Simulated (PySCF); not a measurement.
Screening by computed properties: pick the candidate that meets the target.

Species are written as SMILES; each is one conformer at its optimised geometry, gas phase, non-relativistic unless stated. Electronic properties by PySCF.

Dipoles, sizes and rotational constants follow the conformer. The torsions of the flexible species, by atom-mapped SMILES:
- `[CH3:1][CH2:2][C:3]#[C:4][C:5](=[O:6])[C:7]([F:8])([F:9])[F:10]`: C4–C5–C7–F8 59°
- `[F:1][C:2]([F:3])([F:4])[C:5]([F:6])([F:7])[C:8]1=[N:9][CH2:10]1`: F1–C2–C5–F6 54°, C2–C5–C8–N9 33°
- `[CH:1]#[C:2][C@@H:3]([C:4]([CH3:5])=[O:6])[C:7]([F:8])([F:9])[F:10]`: C2–C3–C4–C5 67°, C2–C3–C7–F8 -170°
- `[CH:1]#[C:2]/[CH:3]=[CH:4]/[C@@H:5]1[CH2:6][C@H:7]1[C:8]#[CH:9]`: C3–C4–C5–C6 -150°
- `[CH:1]#[C:2][CH2:3][C:4]1=[CH:5][C:6](=[CH2:7])[C:8]1=[CH2:9]`: C2–C3–C4–C5 0°

(1) Wanted: lowest triplet excitation (Tamm–Dancoff) below 3.3 eV (TDA PBE0/def2-SVPD) and dipole moment above 2 D (PBE0/def2-SVPD), at GFN2-xTB geometries. Which candidate meets both?
A. `C#C/C(C)=C\C#CC=C`
B. `C#C[C@@H](C(C)=O)C(F)(F)F`
C. `FC(F)(F)C(F)(F)C1=NC1`
D. `C#CC1=CCCC1=O`
E. `CCC#CC(=O)C(F)(F)F`

(2) Wanted: static isotropic polarisability between 60 au and 90 au (PBE0/def2-SVPD) and electronic spatial extent ⟨r²⟩ about the centre of nuclear charge below 1100 bohr² (PBE0/def2-SVPD), at GFN2-xTB geometries. Which candidate meets both?
A. `C#C/C=C/[C@@H]1C[C@H]1C#C`
B. `C#CCC1=CC(=C)C1=C`
C. `C#C[C@@H](C(C)=O)C(F)(F)F`
D. `C(=C(\C)C#C)/C#CC=C`
E. `C1=CC=C2CC=CC2=C1`
F. `O=C1C(C#C)=CCC1`
G. `FC(F)(F)C(F)(F)C1=NC1`

(3) Wanted: HOMO–LUMO gap below 5.6 eV (PBE0/def2-SVPD) and smallest rotational constant below 0.98 GHz (GFN2-xTB), at GFN2-xTB geometries. Which candidate meets both?
A. `C#C[C@@H](C(C)=O)C(F)(F)F`
B. `FC(F)(F)C(F)(F)C1=NC1`
C. `C1=Cc2ccccc2C1`
D. `C#C/C(C)=C\C#CC=C`
E. `C#CC1=CCCC1=O`
F. `C#CCC1=CC(=C)C1=C`

(4) Wanted: HOMO energy above -6.5 eV (PBE0/def2-SVPD) and lowest singlet excitation above 4.85 eV (TDDFT PBE0/def2-SVPD), at GFN2-xTB geometries. Which candidate meets both?
A. `C1=Cc2ccccc2C1`
B. `CCC#CC(=O)C(F)(F)F`
C. `FC(F)(F)C(F)(F)C1=NC1`
D. `C#C/C=C/[C@@H]1C[C@H]1C#C`
E. `FC(F)([C@@H](C#C)C(C)=O)F`
F. `C#CC1=CCCC1=O`
G. `C#C/C(C)=C\C#CC=C`

## Answers

(1) D. Computed values:
```
                  species  lowest triplet excitation (Tamm–Dancoff)  dipole moment
        C#C/C(C)=C\C#CC=C                                   2.35 eV         0.36 D
            C#CC1=CCCC1=O                                   3.17 eV         3.98 D
       CCC#CC(=O)C(F)(F)F                                   3.34 eV         4.98 D
C#C[C@@H](C(C)=O)C(F)(F)F                                   3.79 eV         2.24 D
    FC(F)(F)C(F)(F)C1=NC1                                   4.01 eV         1.91 D
```

(2) F. Computed values:
| species | static isotropic polarisability | electronic spatial extent ⟨r²⟩ about the centre of nuclear charge |
| --- | --- | --- |
| FC(F)(F)C(F)(F)C1=NC1 | 55.8 au | 1197 bohr² |
| C#C[C@@H](C(C)=O)C(F)(F)F | 73.1 au | 1285 bohr² |
| O=C1C(C#C)=CCC1 | 83.4 au | 929 bohr² |
| C1=CC=C2CC=CC2=C1 | 99.8 au | 1034 bohr² |
| C#CCC1=CC(=C)C1=C | 107.7 au | 1406 bohr² |
| C#C/C=C/[C@@H]1C[C@H]1C#C | 112.4 au | 1815 bohr² |
| C(=C(\C)C#C)/C#CC=C | 127.4 au | 1795 bohr² |

(3) D. Computed values:
```
                  species  HOMO–LUMO gap  smallest rotational constant
        C#C/C(C)=C\C#CC=C        4.42 eV                     0.614 GHz
            C#CC1=CCCC1=O        5.51 eV                     1.241 GHz
           C1=Cc2ccccc2C1        5.64 eV                     1.141 GHz
        C#CCC1=CC(=C)C1=C        5.77 eV                     0.795 GHz
C#C[C@@H](C(C)=O)C(F)(F)F        6.56 eV                     0.956 GHz
    FC(F)(F)C(F)(F)C1=NC1        6.81 eV                     1.006 GHz
```

(4) A. Computed values:
```csv
species,HOMO energy,lowest singlet excitation
FC(F)(F)C(F)(F)C1=NC1,-8.80 eV,4.79 eV
CCC#CC(=O)C(F)(F)F,-8.66 eV,3.95 eV
FC(F)([C@@H](C#C)C(C)=O)F,-7.91 eV,4.41 eV
C#CC1=CCCC1=O,-7.30 eV,3.78 eV
C#C/C=C/[C@@H]1C[C@H]1C#C,-6.65 eV,5.20 eV
C1=Cc2ccccc2C1,-6.33 eV,4.91 eV
C#C/C(C)=C\C#CC=C,-6.22 eV,4.07 eV
```

Cost: 8 timed runs behind this (TDDFT PBE0/def2-SVPD; inputs of 12 to 17 atoms) took 46 s to 2 min of wall time each (median 71 s), on one thread of various Arm Neoverse and Intel Xeon processors (where recorded). Some hosts were shared with other jobs.
